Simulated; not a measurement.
Reaction (ligand exchange at the Si–N bond): `[CH3][Zn][SiH2]N` + HCl → `[CH3][Zn][SiH2]Cl` + NH₃

Program: an electronic-structure code. Geometries: PBE0-D4/def2-TZVP. ΔE: electronic, gas phase. CBS: MP2 limit from def2 TZ/QZ plus the TZ coupled-cluster correction, frozen cores. This one scheme is used for every species. Functionals use def2-TZVPP. Scalar relativity is left out up to krypton. One conformer a species, not always the lowest.

```
           level  ΔE (kJ/mol)
    CAM-B3LYP-D4        -58.5
             PBE        -64.6
            PBE0        -65.0
         r2SCAN0        -64.9
    MP2/def2-SVP        -57.2
CCSD(T)/def2-SVP        -56.6
   HF/def2-TZVPP        -65.9
 CCSD/def2-TZVPP        -58.8
```

(1) What does CCSD(T)/CBS give? (Best estimate.)

Largest T1 diagnostic among the species: 0.013.

## Answers

(1) Computed: -62.3 kJ/mol. The listed levels differ from it by 3.8, -2.3, -2.7, -2.6, 5.1, 5.7, -3.6, 3.5 kJ/mol.

In def2-TZVPP, CCSD(T) changes the Hartree–Fock value by +7.0 kJ/mol (the triples alone add +0.0 kJ/mol) and MP2 changes it by +4.8 kJ/mol. At CCSD(T), def2-SVP lies +5.7 kJ/mol from the extrapolated value and def2-TZVPP +3.5 kJ/mol. Leaving LDA and LC-ωPBE aside and taking each functional with its dispersion term where it has one, the values, not all of them listed here, spread over 6.7 kJ/mol, from HSE06-D4 to CAM-B3LYP-D4. LDA lies +8.6 kJ/mol from PBE without D4.

CCSD(T)/CBS has its own doubt, a few kJ/mol, so smaller differences from it don't rank the levels.

Wall-clock times of runs on species here (2 to 11 atoms): CCSD(T)/def2-SVP single point (2 runs), 0.1 to 0.51 s each on 2 threads; PBE0-D4/def2-TZVP vibrational analysis (4 runs), 1.5 s to 2.3 min each on 2 to 4 threads. They ran on various AMD EPYC and Arm Neoverse processors (where recorded). Some hosts were shared with other jobs. The program was a development build.
